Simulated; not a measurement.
Results at the PBE0-D4/def2-TZVP geometry: HOMO energy (ωB97M-V/def2-TZVPP) -9.16 eV; HOMO energy (PBE/def2-TZVPP) -5.32 eV; size of the dipole moment (ωB97M-V/def2-TZVPP) 1.48 D.

Each molecule was computed in one conformer, which needn't be the lowest.

Question: Which molecule gave them?
A. `C/N=C(\C)BO`
B. `BC(O)C(=C)N`
C. `[CH3][Al]1[BH][NH]1`
D. `BNCOC=C`

Answer: A. The others give `BC(O)C(=C)N`: -8.49, -5.14, 1.83; `[CH3][Al]1[BH][NH]1`: -7.95, -4.92, 1.91; `BNCOC=C`: -9.19, -5.74, 1.54.

Wall-clock times of runs on species here: PBE0-D4/def2-TZVP vibrational analysis (2 runs), 91 s to 4 min each. They ran on 2 to 4 threads of Arm Neoverse V2 or Intel Xeon Platinum 8375C. Shared hosts; development build.
